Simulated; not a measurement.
Reactions of `[NH2][Y]([F])[Cl]`.

Computed with an electronic-structure code on PBE0-D4/def2-TZVP structures; ΔE is electronic, products minus reactants. CCSD(T)/CBS adds triple-zeta CCSD(T) − MP2 to the extrapolated MP2 energy (def2 sets, frozen cores). This one scheme is used for every species. def2 core potentials past Kr. For Mg, Nb, Y outer-core shells are correlated without core-valence functions, which leaves a few kJ/mol of doubt a bond. One conformer a species, not always the lowest.

Q: Order these by ΔE at CCSD(T)/CBS, lowest first. (Best estimate.)
A. `[NH2][Y]([F])[Cl]` + NH₃ → `[NH2][Y]([NH2])[F]` + HCl
B. `[NH2][Y]([F])[Cl]` + H₂O → `[OH][Y]([F])[Cl]` + NH₃
C. `[NH2][Y]([F])[Cl]` + `C[S][Mg][Cl]` → `[F][Y]([Cl])[Cl]` + `C[S][Mg][NH2]`
D. `[NH2][Y]([F])[Cl]` + HCl → `[NH2][Y]([Cl])[Cl]` + H–F
E. `[NH2][Y]([F])[Cl]` + CH₃OH → `C[O][Y]([NH2])[Cl]` + H–F
F. `[NH2][Y]([F])[Cl]` + `[NH2][Nb](=[O])([OH])[F]` → `[OH][Y]([F])[Cl]` + `[NH2][Nb]([NH2])(=[O])[F]`
G. `[NH2][Y]([F])[Cl]` + H–F → `[NH2][Y]([F])[F]` + HCl
H. `[NH2][Y]([F])[Cl]` + H–F → `[F][Y]([F])[Cl]` + NH₃

A: H (-122.8 kJ/mol), B (-74.3 kJ/mol), F (-29.2 kJ/mol), D (-6.0 kJ/mol), G (+9.1 kJ/mol), C (+17.4 kJ/mol), E (+44.9 kJ/mol), A (+141.1 kJ/mol).

Largest T1 diagnostic: 0.022, for `[NH2][Nb](=[O])([OH])[F]`.

Wall times of runs on species here (2 to 10 atoms): PBE0-D4/def2-TZVP relaxation (17 runs), 0.65 s to 6.6 min each; PBE0-D4/def2-TZVP vibrational analysis (17 runs), 0.8 s to 9.1 min each. They ran on 2 to 4 threads of various AMD EPYC and Arm Neoverse processors (where recorded). Some hosts were shared, and the program was a development build.
